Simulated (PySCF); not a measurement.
Species: C4H5F2O3 (doublet state).
Z-matrix (Å and degrees, GFN2-xTB geometry), rows numbered from 1:
```
F 
C   1  1.3588
F   2  1.3344  1  106.47
O   2  1.3531  1  111.28  3  -117.71
C   4  1.4308  2  115.17  1   -69.47
O   5  1.3918  4  109.51  2   -64.38
C   6  1.3804  5  105.94  4   -92.42
C   7  1.4890  6  107.91  5   -11.28
O   5  1.3591  4  108.42  2   177.24
H   2  1.1064  1  107.16  3   116.55
H   5  1.0986  4  109.21  2    56.36
H   7  1.0711  6  115.20  5  -160.01
H   8  1.1003  7  112.44  6   111.91
H   8  1.0947  7  114.52  6  -122.91
```

The hyperfine couplings belong to this conformer and change with its torsions.

Identity: `FC(F)O[C@@H]1O[CH]CO1` [radical].

Level of theory: PySCF 2.14.0, UKS B3LYP, pcH-1 on C F H O, non-relativistic, mean-field spin-orbit, GIAO. One conformer (not necessarily the lowest) at the GFN2-xTB geometry, without solvent, vibrations or thermal averaging. A GFN2-xTB geometry isn't a minimum of the functional, and hyperfine couplings can be far from their values at a DFT geometry. Stability of the SCF solution: not tested.

Computed for the main isotopes (class means, splittings of 0.05 mT or more): g = 2.0032; H13 1H +100.3 MHz (3.58 mT); H14 1H +70.7 MHz (2.52 mT); H12 1H -21.9 MHz (0.78 mT); 8 first-order lines, 6.88 mT wide.

Question: What changes when 1H at H14 is replaced by 2H?

Answer: The spin density stays the same (vibrational effects aside), so a scales with the nuclear g factor: 0.85744/5.58569 = 0.1535, so a goes from +70.7 to +10.9 MHz (0.387 mT). The spin goes from 1/2 to 1, so the 1:1 doublet becomes a 1:1:1 triplet. The spectrum then has 12 first-order lines over 5.13 mT.

Lines closer than 0.012 mT are merged, which leaves 10.

```tsv
offset from centre (mT)	relative intensity
-2.57	1
-2.18	1
-1.79	2
-1.40	1
-1.01	1
+1.01	1
+1.40	1
+1.79	2
+2.18	1
+2.57	1
```

Question: Where do the 13C satellites of C7 appear, and how strong are they?

Answer: a = +180.2 MHz, or 6.43 mT in magnitude, and I = 1/2, so to first order each main line has two satellites, at ±3.21 mT. The isotope's abundance is about 1.07 %, shared among 2 lines, so each has 0.54 % of the main line's intensity. At 340 mT second-order shifts move them to lower field by up to 0.03 mT.

Question: Give position and intensity of the satellites from 17O at O6.

Answer: a = -20.9 MHz, or 0.75 mT in magnitude, and I = 5/2, so to first order each main line has six satellites, at ±0.37, ±1.12, ±1.87 mT. The isotope's abundance is about 0.038 %, shared among 6 lines, so each has 0.0063 % of the main line's intensity.

Question: Where do the 13C satellites of C8 appear, and how strong are they?

Answer: a = -13.9 MHz, or 0.50 mT in magnitude, and I = 1/2, so to first order each main line has two satellites, at ±0.25 mT. The isotope's abundance is about 1.07 %, shared among 2 lines, so each has 0.54 % of the main line's intensity.

The run took 2.1 min of wall time (with the writing of density and orbital grids) on one thread, AMD EPYC (x86_64), no GPU, shared host, and the process peaked at 0.96 GiB of memory.
